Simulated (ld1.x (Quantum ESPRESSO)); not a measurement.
Results of a calculation; reference values are marked as such.
## Hardness and transferability of assorted potentials

Generated with ld1.x 7.5 (TM, RRKJ, ultrasoft, PAW), atompaw 4.2 or ONCVPSP 4.0.1. The cutoff is in Ry: for ld1.x and atompaw files where the sum of valence levels is converged to 10 mRy in a Bessel basis, for ONCV files where the hardest occupied wave has 1 mHa per electron of residual kinetic energy. The error is the largest all-electron minus pseudo excitation energy over each file’s own test configurations (ionisations up to +4, promotions, holes and added fractions of an electron), all of which were solved. The labels leave out finer settings (local radius, basis sizes, second energies), which also bear on the numbers. Spin-polarised tests are not counted. The rows are a selection from randomly drawn settings: files with unsolved tests, undetermined cutoffs or missed reference levels are left out.

A true bound ghost makes a file unfit for plane-wave use even where its test errors are small: the radial tests pick states by their node count and pass the ghost by.

| element | potential | cutoff (Ry) | largest error (meV) | bound ghosts |
| --- | --- | --- | --- | --- |
| Ti | TM semilocal, PBE, scalar-relativistic, rc 3.15/2.95/1.65 (spd), local d, core correction yes, reference 3d2 4s2 4p0 | 70 | -405 | none |
| Bi | TM semilocal, PBE, scalar-relativistic, rc 2.00/1.85/1.60 (spd), local p, core correction yes, reference 6s1 6p4 | 35 | -31 | none |
| Po | ultrasoft, PBE, scalar-relativistic, rc 1.95/2.00/1.05 (spd), local smoothed, core correction yes, reference 5d10 6s2 6p4 | 100 | -99 | none |

Q: Fill in the row for Pd: TM, BLYP, scalar-relativistic, rc 0.90/1.65/1.50/1.65 (spdf), local d, core correction yes, reference 4s2 4p6 4d10 5s0 5p0.

A: cutoff 140 Ry, largest error -71 meV, bound ghosts: none.

Q: Fill in the row for Hf: ultrasoft, PBEsol, fully relativistic, rc 3.00/3.90/1.65 (spd), local smoothed, core correction yes, reference 5d2 6s1.75 6p0.25.

A: cutoff 30 Ry, largest error -59 meV, bound ghosts: none.

Q: Fill in the row for Cd: TM, PBE, scalar-relativistic, rc 2.25/1.45/1.55 (spd), local p, core correction no, reference 4p6 4d10 5s1.5 5p0.

A: cutoff 80 Ry, largest error +193 meV, bound ghosts: s.

Timing: 6 timed runs behind this took 1.2 to 3.5 s of wall time each (median 2.4 s), on one thread (processor not recorded).
